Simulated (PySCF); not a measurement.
Compound: C4H9OPSe.
SMILES: `[Se]=[PH]1CCOCC1`

The closed-shell ground state was solved at several levels (PySCF, density fitting, gas phase). Geometry: GFN2-xTB, one conformer, isolated molecule. The calculation is non-relativistic and has no spin–orbit coupling, an omission that weighs most on selenium.

```tsv
level	basis functions	total energy (Eh)	HOMO (eV)	LUMO (eV)	gap (eV)	dipole (D)
PBE0/def2-SVPD	240	-2974.7595	-6.27	0.06	6.33	3.56
PBE0/pcSseg-1	195	-2975.0074	-6.24	0.40	6.64	3.38
```

(1) Estimate the row for CAM-B3LYP/def2-SVPD, a basis of 240 functions; the other rows only guide the guess.

(2) Over all these levels, which gives the widest orbital gap and which the narrowest?

(3) How far do the dipole and the HOMO energy spread over the levels?

Results:

(1) Total energy -2975.4423 Eh, HOMO -7.47 eV, LUMO 0.81 eV, gap 8.28 eV, dipole 3.62 D.

(2) CAM-B3LYP/def2-SVPD (range-separated hybrid) has the widest, 8.28 eV, and PBE0/def2-SVPD (global hybrid, 25 % exact exchange) the narrowest, 6.33 eV. The two share the basis. From the narrowest to the widest the HOMO moves by -1.20 eV and the LUMO by +0.75 eV.

(3) The dipole runs from 3.38 to 3.62 D (mean 3.52 D) and the HOMO from -7.47 to -6.24 eV.

Wall times with 16 atoms in the input: TDDFT CAM-B3LYP/def2-SVPD, 58 s on one thread of Arm Neoverse V2; PBE0/pcSseg-1 NMR shielding, 88 s on one thread of AMD EPYC 7571; TDDFT PBE0/def2-SVPD, 1.9 min on one thread of AMD EPYC 7571. Each time covers all that its run computed. The hosts were shared with other jobs, which can slow a run.
